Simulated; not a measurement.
An input meant for Cu(C2H4)Me (C3H7Cu) (charge 0, singlet; atoms displaced at random, 0.03 Å in each coordinate).

```yaml
crystal:
  periodic: [false, false, false]
  atoms:
    - {symbol: Cu, position_ang: [-0.017399, 0.006351, -0.291476]}
    - {symbol: C, position_ang: [0.284560, 0.626494, 1.686253]}
    - {symbol: C, position_ang: [-0.324735, -0.635536, 1.678898]}
    - {symbol: H, position_ang: [1.375703, 0.683497, 1.767144]}
    - {symbol: H, position_ang: [-0.276859, 1.470815, 1.783985]}
    - {symbol: H, position_ang: [-1.422860, -0.731319, 1.775148]}
    - {symbol: H, position_ang: [0.299095, -1.566332, 1.716391]}
    - {symbol: C, position_ang: [-0.031510, 0.037290, -2.222703]}
    - {symbol: H, position_ang: [-1.003862, 0.040018, -2.633462]}
    - {symbol: H, position_ang: [0.536732, -0.794683, -2.620402]}
    - {symbol: H, position_ang: [0.511893, 0.907977, -2.570119]}
basis:
  gaussian: {orbitals: "6-31G*"}
magnetization: {spin_polarized: true, initial_magnetization: 1}
hamiltonian: {xc: {name: PBE-QIDH}}
accuracy: high
scf: {lower_state_search: full}
output: {forces: true}
```

```sh
$ dft run in.yaml --threads 4 --pin off --events-out ev --progress --plain --max-ram 3916MiB
```

Question: Predict how the program answers.

Answer: The input was rejected before any iteration. The number of unpaired electrons doesn't fit the electron count.
```
Error: a molecule whose nuclei and cores have a total charge of 54 cannot have a net charge of 0 together with 1 unpaired electrons
```

The run behind this (11 atoms in its input) lasted 0.05 s of wall time on 4 threads of Arm Neoverse V1. The host was shared, and the program was a development build.
